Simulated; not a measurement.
Input:

Input:
```yaml
crystal:
  periodic: [false, false, false]
  atoms:
    - {symbol: Mg, position_ang: [0.00000000, 0.00000000, 0.00000000]}
    - {symbol: Cl, position_ang: [-0.00000000, -0.00000000, -2.17569806]}
    - {symbol: Cl, position_ang: [0.00000000, 0.00000000, 2.17569806]}
basis:
  gaussian:
    orbitals: def2-TZVPD
hamiltonian:
  xc: {name: wB97X-V}
total_charge: -1
magnetization: {spin_polarized: true, initial_magnetization: 1}
```

Q: Predict the final energy.

A: -1120.49771 Eh (wB97X-V/def2-TZVPD). The basis has 127 functions.
